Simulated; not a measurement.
`CN1C[SiH]1O` + H–F → `CN1C[SiH]1F` + H₂O at 700 K and 1 bar (ligand exchange at the Si–O bond).

Program: an electronic-structure code. Geometries: PBE0-D4/def2-TZVP. ΔE: electronic, gas phase. CBS: MP2 limit from def2 TZ/QZ plus the TZ coupled-cluster correction, frozen cores. This one scheme is used for every species. One conformer a species, not always the lowest.

```tsv
species	CCSD(T)/CBS energy (Eh)	H − E (kJ/mol)	S (J/(mol·K))
`CN1C[SiH]1O`	-499.28368	325.5	456.0
H–F	-100.39570	45.2	198.5
`CN1C[SiH]1F`	-523.31252	289.3	446.5
H₂O	-76.37941	80.5	218.4
```

H − E and S are ideal-gas, rigid-rotor, harmonic terms from PBE0-D4/def2-TZVP, for one conformer and one mirror image of each species. 1 Eh = 2625.50 kJ/mol, R = 8.31446 J/(mol·K).

Q: By hand: ΔE, ΔH, ΔS and ΔG.

A: ΔE = (-523.31252) + (-76.37941) − (-499.28368) − (-100.39570) = -0.01255 Eh = -33.0 kJ/mol. Δ(H − E) = 289.3 + 80.5 − 325.5 − 45.2 = -0.9, so ΔH = -33.9 kJ/mol. ΔS = 446.5 + 218.4 − 456.0 − 198.5 = 10.4 J/(mol·K). ΔG = -33.9 − 700 × (10.4)/1000 = -41.2 kJ/mol.

Q: By hand: the equilibrium constant, and the temperature at which ΔG would vanish if ΔH and ΔS stayed fixed.

A: log₁₀ K = −ΔG/(RT ln 10) = 3.1. ΔH and −TΔS have one sign here, so there is no such temperature.

The number of gas molecules stays the same, so ΔS is small and ΔH decides. A doubt of 5 kJ/mol in ΔE shifts log₁₀ K by 0.4 here. Other conformers and mirror images would add mixing entropy, several J/(mol·K) or more a flexible species. Modes under 60 cm⁻¹, often nearly free rotors, make the harmonic entropy too high. These are equilibria of isolated gas molecules and say nothing of rates. Largest T1 diagnostic: 0.012 (customary marks: 0.02 for closed shells, 0.045 for open ones).

ΔS is within the doubt of such terms, so its sign, and with it that verdict, could turn.

Wall-clock times of runs on species here (2 to 12 atoms): PBE0-D4/def2-TZVP relaxation (4 runs), 0.76 to 24 s each; PBE0-D4/def2-TZVP vibrational analysis (4 runs), 0.8 s to 2.1 min each. They ran on 2 to 4 threads of Arm Neoverse V2 or Intel Xeon 6985P-C (where recorded). Some hosts were shared, and the program was a development build.
